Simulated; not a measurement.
Results of a calculation; reference values are marked as such.
K3+, 16 electrons, occupied as [Ne] 3s2 3p4 (the NIST ground configuration). Code: a radial shooting solver on a logarithmic mesh with Libxc functionals. Model: scalar-relativistic Kohn-Sham, TASK exchange with Perdew-Wang LDA correlation, spin-polarised, spherical densities, finite nucleus; open shells are filled with parallel spins first; meta-GGA in the generalised Kohn-Sham scheme; Fermi nuclear charge, rms radius 3.4349 fm.

Normalised radial functions P(r) = r R(r), r in bohr:

| r | 2p down | 3s down | 3p down |
|---|---|---|---|
| 0.002645 | 0.0016 | 0.0432 | 0.0006 |
| 0.003362 | 0.0026 | 0.0540 | 0.0009 |
| 0.004309 | 0.0041 | 0.0678 | 0.0014 |
| 0.005477 | 0.0065 | 0.0840 | 0.0023 |
| 0.006963 | 0.0103 | 0.1035 | 0.0036 |
| 0.008923 | 0.0165 | 0.1273 | 0.0057 |
| 0.01134 | 0.0259 | 0.1538 | 0.0090 |
| 0.01442 | 0.0404 | 0.1832 | 0.0140 |
| 0.01848 | 0.0636 | 0.2153 | 0.0220 |
| 0.02349 | 0.0977 | 0.2455 | 0.0338 |
| 0.02986 | 0.1483 | 0.2705 | 0.0513 |
| 0.03796 | 0.2219 | 0.2842 | 0.0766 |
| 0.04865 | 0.3299 | 0.2774 | 0.1136 |
| 0.06185 | 0.4729 | 0.2402 | 0.1623 |
| 0.07862 | 0.6576 | 0.1635 | 0.2243 |
| 0.1007 | 0.8888 | 0.0378 | 0.2999 |
| 0.1281 | 1.1379 | -0.1236 | 0.3769 |
| 0.1628 | 1.3807 | -0.3016 | 0.4422 |
| 0.2086 | 1.5719 | -0.4556 | 0.4709 |
| 0.2652 | 1.6399 | -0.5143 | 0.4294 |
| 0.3372 | 1.5489 | -0.4257 | 0.2920 |
| 0.4321 | 1.2860 | -0.1558 | 0.0420 |
| 0.5493 | 0.9240 | 0.2298 | -0.2715 |
| 0.6983 | 0.5537 | 0.6396 | -0.5997 |
| 0.8948 | 0.2617 | 0.9457 | -0.8641 |
| 1.138 | 0.0997 | 1.0021 | -0.9481 |
| 1.446 | 0.0272 | 0.8248 | -0.8398 |
| 1.853 | 0.0048 | 0.5175 | -0.5856 |
| 2.356 | 0.0006 | 0.2463 | -0.3178 |
| 2.995 | 0.0000 | 0.0818 | -0.1291 |
| 3.838 | 0.0000 | 0.0167 | -0.0354 |
| 4.879 | 0.0000 | 0.0021 | -0.0064 |

2p down: eigenvalue -328.10 eV, 0 radial nodes, <r> = 0.349 bohr, 90 % of the charge inside 0.576 bohr. 3s down: eigenvalue -72.145 eV, 2 radial nodes at r = 0.107, 0.479 bohr, <r> = 1.22 bohr, 90 % of the charge inside 1.82 bohr. 3p down: eigenvalue -53.378 eV, 1 radial node at r = 0.447 bohr, <r> = 1.31 bohr, 90 % of the charge inside 1.98 bohr.

Empty levels of this run are not shown, since the potential may be unsettled where no density lies.

Run time: the calculation behind this took 0.25 s (wall time) on one thread (processor not recorded).
